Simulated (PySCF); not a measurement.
Compound: C7H7F.
SMILES: `c1(cccc(F)c1)C`

Computed with PBE0/pcSseg-1 in PySCF (dipole) on a GFN2-xTB geometry, gas phase.

Masses are those of the commonest isotopes; rigid-rotor values at the optimised geometry. 

(1) What are A, B and C (GHz)?

(2) Classify the top.

(3) Is it planar, by Δ = Ic − Ia − Ib?

(4) Where do the levels up to J = 2 lie, in MHz?

(5) Predict some low-J microwave lines.

Answers

(1) Ia = 136.78, Ib = 284.34, Ic = 418.00 u·Å²; 505379 MHz·u·Å²/I gives 3695, 1777 and 1209 MHz, that is A = 3.6948, B = 1.7774, C = 1.2090 GHz.

(2) An asymmetric top; Ray's κ = -0.543.

(3) Not planar: Δ = Ic − Ia − Ib = -3.12 u·Å². For a rigid frame Δ = −2 Σ m c², so Σ m c² = 1.56 u·Å² lies off the ab plane, practically all of it from hydrogen. The atom farthest from that plane is 1.04 Å away.

(4) Above 0(0,0):
J = 1: 1(0,1) 2986, 1(1,1) 4904, 1(1,0) 5472
J = 2: 2(0,2) 8851, 2(1,2) 10308, 2(1,1) 12013, 2(2,1) 17766, 2(2,0) 17874
The levels of one J sum to (2J + 1)J(J + 1)(A + B + C)/3.

(5) The dipole components are |μa| = 1.77 D, |μb| = 0.55 D, |μc| = 0.06 D. Intensities carry the squares of the components, which stand as 1.00 : 0.10 : 0.00 (a : b : c). Some lines, for components of 0.1 D or more:

| type | branch | J(Ka,Kc) | MHz | lower level (cm⁻¹) |
| --- | --- | --- | --- | --- |
| a | Q | 3(2,1) ← 3(2,2) | 519 | 0.891 |
| b | Q | 1(1,0) ← 1(0,1) | 2486 | 0.100 |
| a | R | 1(0,1) ← 0(0,0) | 2986 | 0.000 |
| b | R | 2(0,2) ← 1(1,1) | 3947 | 0.164 |
| b | R | 3(1,2) ← 2(2,1) | 3983 | 0.593 |
| b | Q | 2(2,1) ← 2(1,2) | 7457 | 0.344 |
| b | R | 4(1,3) ← 3(2,2) | 7846 | 0.891 |
| a | R | 4(0,4) ← 3(0,3) | 11036 | 0.580 |
| a | R | 4(2,2) ← 3(2,1) | 12768 | 0.909 |
| a | R | 5(0,5) ← 4(0,4) | 13417 | 0.949 |
| b | Q | 4(4,1) ← 4(3,2) | 15251 | 1.665 |
| a | R | 5(3,2) ← 4(3,1) | 15445 | 1.668 |
| b | R | 4(2,3) ← 3(1,2) | 16836 | 0.725 |
| b | R | 3(2,1) ← 2(1,2) | 16936 | 0.344 |
| b | Q | 5(5,1) ← 5(4,2) | 19592 | 2.680 |
| b | R | 4(3,2) ← 3(2,1) | 22680 | 0.909 |
| b | R | 4(4,0) ← 3(3,1) | 27381 | 1.261 |

No GFN2-xTB frequencies stand behind this structure, so it isn't proved a minimum. No vibrational averaging or centrifugal distortion is included, and the geometry carries the error of its method. A rigid rotor knows nothing of internal rotation, which can split or shift real lines.

Time and hardware: the PBE0/pcSseg-1 NMR shielding run behind this (15 atoms in its input) took 19 s of wall time on one thread (processor not recorded).
